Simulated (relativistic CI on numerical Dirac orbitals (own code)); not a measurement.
One change at a time: Sg³⁺

Base calculation: Dirac-Coulomb-Breit CI, orbitals from a KLI potential per configuration, a model potential for QED, valence Slater integrals scaled by 0.85, P86 correlation energy added to each configuration.

Configuration list (outside the closed core [Xe] 4f14 5d10 5f14 6s2): 6p6 6d3, 6p6 6d 7s2, 6p6 6d2 7p, 6p6 6d 7s 7p, 6p6 6d2 6f, 6p6 6d2 8s, 6p6 6d2 7d, 6p6 6d 7s 8s, 6p6 6d 6f2, 6p6 6d2 8p, 6p6 6d 7p2, 6p6 6d 6f 7s, 6p6 6d2 9s, 6p6 6d2 8d, 6p6 6d2 7f, 6p6 6d2 9p, 6p6 6d 5g2, 6p6 6d2 5g, 6p5 6d4, 6p6 6d2 9d, 6p6 6d 5g 7s, 6p6 6d 7p 8s, 6p6 6d 6f 7p, 6p5 6d3 6f, 6p6 6d 5g 6f, 6p5 6d2 7s 7p, 6p4 6d5, 6p6 6d 5g 7p. Levels of other configurations are missing.

Variants: (1) self-excluded LDA correlation estimate; (2) QED terms removed; (3) only the first configuration. Shifts of the energy above 6p6 6d3 4F_3/2, in cm⁻¹, for the lowest level and the first level of each name with at least 55 % of one term (blank where a level changes its place among those of its configuration and J or its character, or is not in the variant):

```csv
Level,Base,Δ(1),Δ(2),Δ(3)
6p6 6d3 4F_3/2,0.0,0.0,0.0,0.0
6p6 6d3 4F_5/2,7464.9,-4.3,-16.7,-906.7
6p6 6d3 4F_7/2,12127.5,-4.3,-21.5,-992.3
6p6 6d3 4P_1/2,15264.5,-2.9,-13.0,-472.7
6p6 6d3 2G_7/2,21825.1,-3.5,-34.5,-1020.3
6p6 6d3 4P_5/2,22350.8,+7.0,-60.0,+55.8
6p6 6d3 2P_1/2,27390.2,-1.2,-39.5,-609.3
6p6 6d3 2H_11/2,29536.6,-3.9,-40.2,-1219.9
6p6 6d3 2D_5/2,30965.7,+17.4,-128.2,+4.2
6p6 6d3 2F_7/2,35580.3,-1.2,-36.9,-547.0
6p6 6d3 2D_3/2,52092.6,+44.4,-137.4,
6p6 6d2 7p 4G°_7/2,77889.8,+543.7,-156.6,
6p6 6d 7s 7p 4P°_1/2,112202.1,+576.8,-546.9,
6p6 6d2 7p 4G°_11/2,113152.6,+541.6,-153.5,
```

Correlation outside the listed configurations is missing or only estimated: errors of thousands of cm⁻¹ between configurations and terms are usual at this charge. Rates and lifetimes follow the computed energies and can be off by large factors. The fine structure of a lone outer electron comes out too small, for d and f at times inverted, and misplaced configurations move strength between like terms.

Ionisation energy from the two ground configurations alone: base 35.09 eV; self-excluded LDA correlation estimate 35.34 eV; QED terms removed 35.08 eV. The NIST ASD value (semi-empirical) is 35.5 eV.

LS names give the leading component of a level, which can be under half, so a name can repeat, a term be missing and a line seem to break the LS rules.

Time and hardware: 4 timed runs behind this took 0.17 to 8.5 s of wall time each, on one thread of Arm Neoverse V1 (where recorded). Some hosts were shared with other jobs, which can slow a run.
